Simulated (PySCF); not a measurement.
Input for PySCF:
```python
from pyscf import gto, scf

mol = gto.M(
    atom='''
C    -0.004950   -0.005289    0.303986
Cl    0.004903    3.357212   -0.317231
Cl    1.451799   -0.836933   -0.026704
Cl   -1.450028   -0.837161   -0.073962
''',
    basis='sto-3g',
    charge=0,
    spin=1,
    verbose=4,
)

mf = scf.UHF(mol)
mf.kernel()
```

What does this run give for the nuclear repulsion energy, number of basis functions, <S^2>, total energy?


```yaml
nuclear_repulsion_energy: 200.4131 Eh
number_of_basis_functions: 32
"<S^2>": 0.750
total_energy: -1400.9613 Eh
```

These values belong to the state on which the SCF converged, which isn't shown to be the lowest.
